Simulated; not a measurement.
The numbers below are computed, except where a source is named.
All-electron atom: Po in [Xe] 4f13 5d10 6s2 6p5 (not the ground configuration). Code: a radial shooting solver on a logarithmic mesh with Libxc functionals. Model: scalar-relativistic Kohn-Sham, r2SCAN, spin-polarised, spherical densities, finite nucleus; open shells are filled with parallel spins first (spin-orbit coupling, left out, can overturn this in heavy ions); meta-GGA in the generalised Kohn-Sham scheme; Fermi nuclear charge, rms radius 5.5628 fm.

Radial electron density D(r) = 4 pi r^2 rho(r):

r (bohr),D(r) (e/bohr),spin D(r)
0.0008086,10.26,0.00000554
0.001096,15.83,0.00000918
0.001485,23.97,0.0000157
0.002013,35.44,0.0000282
0.002728,50.73,0.0000544
0.003727,70.08,0.000116
0.005051,90.50,0.000258
0.006845,108.3,0.000596
0.009277,117.8,0.00136
0.01257,115.5,0.00297
0.01704,106.7,0.00588
0.02309,107.2,0.00988
0.0313,129.6,0.0127
0.04242,157.2,0.0105
0.05749,153.4,0.00662
0.07853,127.8,0.0350
0.1064,137.9,0.173
0.1442,149.0,0.550
0.1955,103.7,1.33
0.2649,88.89,2.35
0.3591,100.9,2.60
0.4866,61.29,1.73
0.6595,32.55,0.803
0.8939,26.24,0.180
1.211,14.67,0.00380
1.642,6.927,0.328
2.243,4.014,0.522
3.04,1.913,0.319
4.12,0.5424,0.0884
5.583,0.07754,0.00933
7.567,0.004737,0.000201

D(r) has 4 maxima, at r = 0.0101, 0.0478, 0.133, 0.337 bohr, and minima at 0.0198, 0.0851, 0.241 bohr, inside which lie 1.86, 10.93, 29.99 electrons.

The run behind this took 0.39 s on one thread (processor not recorded).
